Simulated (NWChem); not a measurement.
```
                      SMILES    formula  geometry optimised at
-  -------------------------  ---------  ---------------------
A                   Cl/C=C\I    C2H2ClI          PBE0/def2-SVP
B                C[O][Cd][F]    CH3CdFO          PBE0/def2-SVP
C           [CH3][SnH2][CH3]     C2H8Sn          PBE0/def2-SVP
D  [NH2][Mo](=[O])(=[O])[Cl]  MoNH2O2Cl          PBE0/def2-SVP
```

**Question.** Rank by dipole moment, lowest first, as NWChem gives it at TPSS/STO-3G, non-relativistic. Flexible species stand in one conformer each, which need not be the lowest.

**Answer.** C (0.00 D), B (0.50 D), A (1.95 D), D (3.70 D)
